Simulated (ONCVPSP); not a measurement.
**Cutoff test, cerium (Ce), ONCV**

| Item | Value |
| --- | --- |
| Element | Ce (Z = 58) |
| Generator | ONCVPSP 4.0.1 |
| Type | optimised norm-conserving Vanderbilt (ONCV) |
| Functional | PBEsol |
| Relativity | scalar-relativistic |
| Frozen core | [Xe] |
| Valence charge | 4 |
| Reference configuration | 4f1 5d1 6s2 |
| Partial waves | 6s: rc 3.95 bohr, ncon 4, nbas 8, qcut 1.5 1/bohr, 2 projectors, debl 3.2 Ha; p scattering state at 0.41 Ha: rc 3.85 bohr, ncon 3, nbas 8, qcut 2.4 1/bohr, 1 projector; 5d: rc 3.70 bohr, ncon 3, nbas 7, qcut 3.6 1/bohr, 1 projector; 4f: rc 1.25 bohr, ncon 4, nbas 9, qcut 11.5 1/bohr, 3 projectors, debl 1.1 Ha |
| Local potential | polynomial inside 1.20 bohr (lpopt 5, dvloc0 1 Ha) |
| Core correction | none |

In the p channel the program set the typed energies aside and used 0.050 Ha.

Q: For each optimised wave give the share of its norm inside rc, the residual kinetic energy above qcut (Ha) and the cutoffs (Ha) for errors of 10, 1, 0.1 and 0.01 mHa per electron.

A:

| wave | norm inside rc | residual KE | 10 mHa | 1 mHa | 0.1 mHa | 0.01 mHa |
| --- | --- | --- | --- | --- | --- | --- |
| 6s | 0.448 | 2.2e-03 | 0.6 | 1.9 | 9.0 | 11.3 |
| s projector 2 | 0.189 | 7.2e-01 | 14.5 | 17.8 | 25.7 | 39.7 |
| p projector 1 | 0.070 | 1.2e-06 | 0.3 | 1.1 | 1.6 | 2.3 |
| 5d | 0.768 | 4.0e-06 | 3.5 | 4.7 | 5.4 | 6.3 |
| 4f | 0.692 | 6.8e-04 | 56.2 | 64.7 | 199.3 | 252.3 |
| f projector 2 | 0.097 | 3.5e-04 | 53.0 | 62.4 | 85.3 | 168.8 |
| f projector 3 | 0.064 | 7.4e-04 | 55.3 | 65.0 | 91.9 | 211.4 |

The occupied waves need 65 Ha and 199 Ha for 1 and 0.1 mHa. Note: ghosts flagged at negative energy: s at -145.5 eV, p at -138.5 eV (a further GHOST(-) flag falls on a real empty level of the atom); GHOST(+) flagged for p at 5.2 eV, d at 74.2 eV. A true bound ghost makes a file unfit for plane-wave use. 2 of 4 tests not solved or not reliable.

Timing: the ONCVPSP run behind this took 6.3 s of wall time on one thread (processor not recorded).
